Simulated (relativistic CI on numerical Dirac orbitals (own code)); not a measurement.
# Slater and spin-orbit integrals, Lr LVI

Calculated at this level of theory: Dirac-Coulomb-Breit CI, orbitals from a KLI potential per configuration, QED by a radiative potential, unscaled Slater integrals (own radial code, finite nucleus).

Slater integrals F^k, G^k are unscaled and averaged over j, outside the closed core [Ar] 3d10; ζ comes from projecting the Hamiltonian with its Breit term on Σ l·s of the shell.

- 4s²4p⁶4d¹⁰4f²: F^2(4f,4f) = 425360, F^4(4f,4f) = 279690, F^6(4f,4f) = 205350, ζ(4f) = 66320 cm⁻¹; <r>(4f) = 0.2516, <r^2>(4f) = 0.07163 (bohr units).
- 4s²4p⁶4d⁹4f³: ζ(4d) = 305520, F^2(4f,4f) = 424790, F^4(4f,4f) = 279290, F^6(4f,4f) = 205050, F^2(4d,4f) = 368070, F^4(4d,4f) = 238420, G^1(4d,4f) = 361560, G^3(4d,4f) = 253860, G^5(4d,4f) = 187900, ζ(4f) = 65927 cm⁻¹; <r>(4d) = 0.2734, <r^2>(4d) = 0.0857, <r>(4f) = 0.2519, <r^2>(4f) = 0.0718 (bohr units).
- 4s²4p⁵4d¹⁰4f³: ζ(4p) = 2.7677e+06, F^2(4f,4f) = 424770, F^4(4f,4f) = 279280, F^6(4f,4f) = 205040, F^2(4p,4f) = 375450, G^2(4p,4f) = 290890, G^4(4p,4f) = 215070, ζ(4f) = 65759 cm⁻¹; <r>(4p) = 0.2696, <r^2>(4p) = 0.08281, <r>(4f) = 0.2519, <r^2>(4f) = 0.0718 (bohr units).

Averages of the first 10 configurations, taken without configuration mixing, which lowers the lowest level and can move excited configurations by several eV; other configurations of the list can lie among them:

```csv
Configuration,Parity,States,Average energy above the lowest level (eV)
4s²4p⁶4d¹⁰4f²,even,91,38.0
4s²4p⁶4d⁹4f³,odd,3640,454.1
4s²4p⁵4d¹⁰4f³,even,2184,1001.5
4s²4p⁶4d¹⁰4f5s,odd,28,649.9
4s²4p⁶4d¹⁰4f5p,even,84,885.4
4s4p⁶4d¹⁰4f³,odd,728,1552.6
4s²4p⁶4d¹⁰5s²,even,1,1280.7
4s²4p⁶4d⁹4f²5s,even,1820,1061.2
4s²4p⁶4d¹⁰5s5p,odd,12,1511.5
4s²4p⁶4d¹⁰4f5d,odd,140,1122.7
```

Timing: the run behind this needed 1.7 s (wall time) on one thread (processor not recorded).
